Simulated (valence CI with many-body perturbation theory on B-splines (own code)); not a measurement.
Results of a calculation; reference values are marked as such.
**Lv XLV: what the settings do**

Method: configuration interaction combined with many-body perturbation theory (CI+MBPT): four valence electrons over a frozen Dirac-Fock core [Xe] 4f14, radial functions for each j: 6 s, 6 p, 5 d, 5 f, 1 g, with the one-electron correlation potential Σ1, the two-electron term Σ2, the three-electron term Σ3, Breit, model QED; selected CI, second order for the rest, scaled by the run's own slope (own B-spline code, finite nucleus).

The last digits are not significant, and no measured levels were compared; by estimate large intervals hold to a few tenths of a per cent, small ones and those within an open d or f shell to about a per cent. The list stops below the first excitations out of the core. Only levels of the ground parity were solved; by the run's estimate the other parity begins above the list, which can be wrong where configurations are misplaced. The start configuration was taken from a lighter ion of the sequence.

The reference run has the lowest level (5d3/2^4) J=0 and an ionisation energy of 1748.84 eV. Its largest variational space holds 8051 state functions.

Levels are named by their leading jj configuration (3d3/2^4 stands for four electrons in 3d with j = 3/2), which in mixed levels can hold well under half, so a name can repeat and another be missing. Letters in brackets count levels of one name in rising energy.

Changed runs:
A. Breit term on → off; QED terms on → off
B. scale of Σ1 1 → 0.9
C. selection threshold (hartree) 2e-08 → 2e-07
D. box radius (bohr) 4.1877 → 0.48 (bad on purpose)

Excitation energies of the reference run in cm⁻¹, and shifts in cm⁻¹:

| Level | Reference | A | B | C |
| --- | --- | --- | --- | --- |
| (5d3/2^3 5d5/2) J=1 | 375641 | +4364 | -262 | +5.9 |
| (5d3/2^3 5d5/2) J=4 | 412567 | +5006 | -263 | -0.2 |
| (5d3/2^3 5d5/2) J=2 | 421109 | +4650 | -265 | -3.1 |
| (5d3/2^3 5d5/2) J=3 | 429119 | +4699 | -264 | -3.2 |
| (5d3/2^2 5d5/2^2) J=2 [a] | 774666 | +8723 | -522 | -1.5 |
| (5d3/2^2 5d5/2^2) J=0 [a] | 776955 | +8592 | -523 | +0.1 |
| (5d3/2^2 5d5/2^2) J=4 [a] | 787911 | +9244 | -525 | +1.9 |
| (5d3/2^2 5d5/2^2) J=3 [a] | 790895 | +8993 | -525 | -1.5 |
| (5d3/2^2 5d5/2^2) J=5 | 803714 | +9552 | -525 | -1.2 |
| (5d3/2^2 5d5/2^2) J=6 | 814921 | +9990 | -525 | -0.4 |
| (5d3/2^2 5d5/2^2) J=1 | 816173 | +8839 | -526 | -2.5 |
| (5d3/2^2 5d5/2^2) J=3 [b] | 823140 | +9118 | -524 | -3.1 |
| Ionisation energy (eV) | 1748.84 | +1.52 | -0.28 | +0.00011 |

Run D: It gave no result. The program said: "index 2 is out of bounds for axis 1 with size 2".

Cost: 5 timed runs behind this (1 unconverged or failed) lasted 0.5 to 62 s of wall time each (median 61 s), on one thread of Arm Neoverse V1. The hosts were shared with other jobs.
